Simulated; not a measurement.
Results at the PBE0-D4/def2-TZVP geometry: zero-point energy (PBE0-D4/def2-TZVP) 214.6 kJ/mol; HOMO–LUMO gap (B3LYP/def2-TZVPP) 6.03 eV; HOMO energy (ωB97M-V/def2-TZVPP) -9.24 eV.

Each molecule was computed in one conformer, which needn't be the lowest.

Question: Which molecule gave them?
A. `COB[SiH3]`
B. `COCSS`
C. `OC[SiH](O)F`
D. `C[SiH2]OB[SiH3]`

Answer: B. The others give `OC[SiH](O)F`: 180.3, 7.50, -10.11; `C[SiH2]OB[SiH3]`: 251.3, 5.94, -9.69; `COB[SiH3]`: 209.5, 6.38, -9.92.

B3LYP here is the variant with VWN-RPA as its local correlation; programs differ in this.

Wall-clock times of runs on species here: PBE0-D4/def2-TZVP vibrational analysis (4 runs), 86 s to 2.9 min each. They ran on 2 to 4 threads of various Arm Neoverse and Intel Xeon processors (where recorded). Some shared hosts; development build.
